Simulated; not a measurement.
# Counterpoise correction, worked out

The pair of Li⁺ (SMILES [Li+], atom 1) and CH₃NO (SMILES NC=O, atoms 2–7), both closed shells, in one local arrangement (a lower one may exist), relaxed at PBE0-D4/def2-TZVP:

```tsv
atom	x (Å)	y (Å)	z (Å)
Li1	-0.2817	-0.0052	-2.8973
N2	0.3885	0.3188	0.9744
C3	-0.2791	-0.3041	0.0298
O4	-0.1634	-0.0548	-1.1762
H5	1.0449	1.0510	0.7450
H6	0.2570	0.0766	1.9433
H7	-0.9664	-1.0822	0.3813
```

Basis: def2-TZVPPD; cores frozen in the correlated methods. The outer core shell of Li, Na, Mg and K is correlated.

CCSD(T) total energies in eV:

| system | geometry | basis functions | energy |
| --- | --- | --- | --- |
| pair | pair | all | -4816.44929 |
| Li⁺ | as in the pair | all (partner as ghosts) | -197.85117 |
| CH₃NO | as in the pair | all (partner as ghosts) | -4616.42262 |
| Li⁺ | as in the pair | its own | -197.84251 |
| CH₃NO | as in the pair | its own | -4616.41351 |
| Li⁺ | free (PBE0-D4 minimum) | its own | -197.84251 |
| CH₃NO | free (PBE0-D4 minimum) | its own | -4616.47291 |

Question: Work out the interaction energy with and without the counterpoise correction, the superposition error, and the binding energy from the relaxed fragments.

Answer: Without correction: -4816.44929 − (-197.84251) − (-4616.41351) = -2.19327 eV.
With correction (each fragment in the whole basis): -4816.44929 − (-197.85117) − (-4616.42262) = -2.17550 eV = -50.17 kcal/mol.
The superposition error is the difference, 0.01777 eV, 1 % of the uncorrected value: each fragment borrows its partner's functions.
Deformation from the free shapes: 0.00000 eV for Li⁺ and 0.05940 eV for CH₃NO.
Binding energy from relaxed fragments: -2.17550 + 0.00000 + 0.05940 = -2.11610 eV = -48.80 kcal/mol (electronic, without zero-point energy; negative means bound). For comparison, the corrected interaction energy by CCSD(T) at an estimated basis limit (MP2 extrapolated from triple and quadruple zeta, plus CCSD(T) − MP2 in triple zeta) is -2.224 eV; triple zeta with the correction binds less.

The T1 diagnostic stays at or below 0.018.

For scale, one of the runs: CCSD(T)/def2-TZVPPD, 187 basis functions, launched by `dft run in.yaml --threads 2 --pin off --events-out ev --progress --plain --max-ram 5222MiB`. The run took 39 s on 2 CPU threads of an Arm Neoverse V1 (shared host), with 2.1 GiB of host memory at its peak.
